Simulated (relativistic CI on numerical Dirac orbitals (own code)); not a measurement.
Computed by Dirac-Coulomb-Breit CI, orbitals from a KLI potential per configuration, model QED, unscaled Slater integrals (own radial code, finite nucleus).

Configurations in the expansion (outside the closed core 1s2): 2s2 2p3, 2s 2p4, 2p5, 2s2 2p2 3s, 2s2 2p2 3p, 2s2 2p2 3d, 2p4 3s, 2p4 3p, 2s 2p3 3s, 2p4 3d, 2s 2p3 3p, 2s2 2p2 4s, 2s 2p3 3d, 2s2 2p2 4p, 2s2 2p2 4d, 2s2 2p2 4f, 2s2 2p 3s2, 2s2 2p 3s 3p, 2s2 2p 3s 3d, 2s2 2p2 5s, 2s2 2p 3p2, 2s2 2p2 5p, 2s2 2p2 5d, 2s2 2p2 5f, 2s2 2p2 5g, 2s2 2p 3p 3d, 2s 2p2 3s2, 2s2 2p 3d2, 2s 2p3 4s, 2s 2p3 4p, 2s 2p3 4d, 2s 2p2 3s 3p, 2s 2p3 4f, 2s 2p2 3s 3d, 2s 2p2 3p2, 2s 2p2 3p 3d. Levels of other configurations are missing.

At this charge energies of transitions that change n are usually good to better than 1 %, and those within a shell (Δn = 0) to a few per cent.

Outline of the computed level scheme of Db XCIX. Lowest level of each configuration: 2s2 2p3 2P°_3/2 at 0.0 eV; 2s 2p4 4P_5/2 at 8412.1 eV; 2s2 2p2 3s 4P_1/2 at 17100.3 eV; 2p5 2P°_3/2 at 17130.7 eV; 2s2 2p2 3p 2P°_1/2 at 17287.2 eV; 2s2 2p2 3d 2D_3/2 at 19731.4 eV; 2s 2p3 3s 4P°_5/2 at 25495.5 eV; 2s2 2p2 4s 4P_1/2 at 25512.5 eV; 2s2 2p2 4p 2P°_1/2 at 25586.5 eV.

Some strong electric-dipole decays among the lowest 37 levels: 2s2 2p2 3d 2D_5/2 → 2s2 2p3 2P°_3/2 (6.3e+15 s⁻¹); 2s2 2p2 3s 4P_1/2 → 2s2 2p3 2P°_3/2 (1.5e+15 s⁻¹); 2s2 2p2 3s 2P_1/2 → 2s2 2p3 4S°_3/2 (1.3e+15 s⁻¹); 2s 2p3 3s 2P°_3/2 → 2s 2p4 4P_5/2 (1.2e+15 s⁻¹); 2p5 2P°_1/2 → 2s 2p4 2D_3/2 (1.1e+15 s⁻¹); 2s2 2p2 3s 2D_3/2 → 2s2 2p3 2D°_5/2 (1.1e+15 s⁻¹); 2s2 2p2 3d 2D_3/2 → 2s2 2p3 2P°_3/2 (1.1e+15 s⁻¹); 2s 2p4 4P_1/2 → 2s2 2p3 2P°_3/2 (8.6e+14 s⁻¹).

LS names give the leading component of a level, which can be under half, so a name can repeat, a term be missing and a line seem to break the LS rules.

The calculation behind this needed 2.4 s of wall time on one thread (processor not recorded).
